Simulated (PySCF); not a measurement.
**Quadrupole couplings in Au(pzH)Me, C₄H₇AuN₂**

Geometry:
```
atom   x (Å)   y (Å)   z (Å)
 Au1   0.029   0.063  -1.597
  N2   0.056   0.084   0.536
  C3   0.540   0.960   1.410
  C4   0.302   0.521   2.725
  C5  -0.362  -0.684   2.578
  N6  -0.484  -0.898   1.254
  H7   1.034   1.863   1.057
  H8   0.576   1.013   3.653
  H9  -0.749  -1.392   3.308
 H10  -0.915  -1.678   0.774
 C11  -0.007   0.029  -3.618
 H12  -1.043   0.036  -3.997
 H13   0.493  -0.872  -4.010
 H14   0.510   0.912  -4.029
```

[PySCF 2.14.0: field gradients with picture change; PBE0/pcSseg-1 (x2c-TZVPall-2c with s functions decontracted on Au), 2c X2C, spin–orbit coupling included (SNSO), isolated molecule, finite nuclei, structure from PBE0-D3(BJ)/def2-SVP]

Quadrupole moments (barn): 197Au 0.547, 14N 0.02044. Density functionals give field gradients at transition metals only roughly, most of all for d10 centres.

**Question.** Give Vzz, the asymmetry η and eQq/h.

**Answer.** 
```
nucleus  atoms  Vzz (au)     η  eQq/h (MHz)
  197Au    Au1    -5.980  0.12       -768.6
    14N     N2     0.747  0.67         3.59
    14N     N6    -0.725  0.62        -3.48
```

**Question.** Where would the pure NQR of 197Au at Au1 lie?

**Answer.** I = 3/2: ν = ½|eQq/h|(1 + η²/3)^½ = 385 MHz, an estimate for the free molecule; solids mostly lie some per cent lower.

**Question.** What do the heavy atoms' gradients become without picture change?

**Answer.** 
```tsv
atoms	with picture change	without
Au1	-5.980	-8.648
```

Vzz in au. Without picture change the untransformed operator acts on decoupled orbitals, whose amplitude near the nucleus is too large.

The PySCF run behind this (14 atoms in its input) took 8.7 min of wall time on one thread of Arm Neoverse V1, with a peak memory of 1.8 GiB. The host was shared with other jobs, which can slow a run.
